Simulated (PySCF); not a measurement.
**Structure from NMR data**

An unknown has the formula C$_{3}$H$_{8}$O$_{2}$Si. Its calculated NMR data are:

$^{1}$H NMR (400 MHz, computed): δ 4.95 (q, 2H), 2.13 (s, 3H), 0.45 (t, 3H).

$^{13}$C{$^{1}$H} NMR (computed): δ 176.6 (C), 24.6 (CH3), -3.0 (CH3).

- shielding tensors at PBE0/pcSseg-1 (GIAO)
- coordinates at the GFN2-xTB level
- program: PySCF
- non-relativistic, no solvent, one averaged value for each set of equivalent atoms, single conformer

References, each an isolated molecule treated in the same way: $^{1}$H, $^{13}$C vs TMS.

Which of these isomers gave the spectra?
A. C1CO[SiH2]OC1
B. C[SiH2]OC(C)=O
C. C=CO[Si@H](C)O
D. CO[C@H]1OC[SiH2]1

Results:

B. 

1. Rings plus π bonds: 1 (no ring in the answer).
2. 3 carbon signals for 3 carbons: no two carbons are equivalent.
3. Carbon types of the structure: 1 × C, 2 × CH3, leaving 2 H on heteroatoms.
4. δC 176.6: carbonyl carbon.
5. δC 24.6: methyl carbon α to a carbonyl; α to the electron-withdrawing carbonyl group.
6. δC -3.0: methyl carbon bonded to Si; an electropositive neighbour leaves it electron-rich and shielded.
7. δH 2.13: hydrogen on a methyl carbon α to a carbonyl; α to C=O.
8. δH 0.45: hydrogen on a methyl carbon bonded to Si; an electropositive neighbour shields it, as in TMS itself.

The others: CO[C@H]1OC[SiH2]1 would give 6 signals for carbon-bound and other non-exchanging H, not 3; C=CO[Si@H](C)O would give 5 signals for carbon-bound and other non-exchanging H, not 3; C1CO[SiH2]OC1 would give 2 carbon signals, not 3.

Shifts are as computed. Against solution values, carbons near 30 ppm lie about +3 ppm off and those near 130 ppm about +5 ppm. Of 1211 compounds with measured shifts, 218 miss one by over three times the rms of a fit or turn the order of signals round; such compounds aren't used in these exercises. No couplings were computed; multiplicities are counted from neighbouring protons, with m where these are inequivalent, close in shift, in a saturated or five-membered ring or joined by F or P, and br s for small geminal =CH2 splittings.

Time and hardware: 4 timed runs behind this (PBE0/pcSseg-1 NMR shielding; inputs of 14 atoms) needed 12 to 70 s of wall time each, on one thread of Intel Xeon 6975P-C or Intel Xeon at 2.5 GHz (where recorded). Some hosts were shared with other jobs.
